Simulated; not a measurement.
Program: an electronic-structure code.

input.yaml

```yaml
crystal:
  periodic: [false, false, false]
  atoms:
    - { symbol: Al, position_ang: [-0.076288, 0.0514, 0.319939] }
    - { symbol: C, position_ang: [-0.019092, 0.211131, 2.253927] }
    - { symbol: H, position_ang: [-0.927355, -0.193882, 2.737369] }
    - { symbol: H, position_ang: [0.859398, -0.303809, 2.684877] }
    - { symbol: H, position_ang: [0.061682, 1.274117, 2.551988] }
    - { symbol: F, position_ang: [1.386242, 0.17652, -0.4714] }
    - { symbol: C, position_ang: [-1.65784, 0.005642, -0.805558] }
    - { symbol: H, position_ang: [-2.524021, -0.45485, -0.294545] }
    - { symbol: H, position_ang: [-1.959153, 1.031893, -1.09208] }
    - { symbol: H, position_ang: [-1.479642, -0.545741, -1.747506] }
    - { symbol: H, position_ang: [-0.392487, -2.217724, 0.194561] }
    - { symbol: H, position_ang: [-0.022841, -2.178399, 0.873428] }
basis:
  gaussian: { orbitals: "6-31G*" }
hamiltonian:
  xc: lda
neb:
  order_check: false
  images: 5
  f_tol: 0.05
  max_iterations: 8
  final_atoms:
    - { symbol: Al, position_ang: [-0.076288, 0.0514, 0.319939] }
    - { symbol: C, position_ang: [-0.019092, 0.211131, 2.253927] }
    - { symbol: H, position_ang: [-0.927355, -0.193882, 2.737369] }
    - { symbol: H, position_ang: [0.859398, -0.303809, 2.684877] }
    - { symbol: H, position_ang: [0.061682, 1.274117, 2.551988] }
    - { symbol: F, position_ang: [1.386242, 0.17652, -0.4714] }
    - { symbol: C, position_ang: [-1.65784, 0.005642, -0.805558] }
    - { symbol: H, position_ang: [-2.524021, -0.45485, -0.294545] }
    - { symbol: H, position_ang: [-1.959153, 1.031893, -1.09208] }
    - { symbol: H, position_ang: [-1.479642, -0.545741, -1.747506] }
    - { symbol: H, position_ang: [-0.392487, -2.217724, 0.194561] }
    - { symbol: H, position_ang: [-0.022841, -2.178399, 0.873428] }
  initial_path: idpp
```

Command:

```bash
$ dft run input.yaml --threads 1 --pin off --max-ram 2048MiB --backend cpu --events-out ev --progress --plain --runs-dir out
```

Task: Does this input run?

Result: The program refused the input.

```
Error: invalid value for `neb.final_atoms`: is identical to crystal.atoms — the two endpoints must differ for a path to exist
```

Time and hardware: the LDA/6-31G* path search behind this (12 atoms in its input) lasted 0.02 s of wall time on one thread of Arm Neoverse V2. The host was shared with other jobs. The program was a development build.
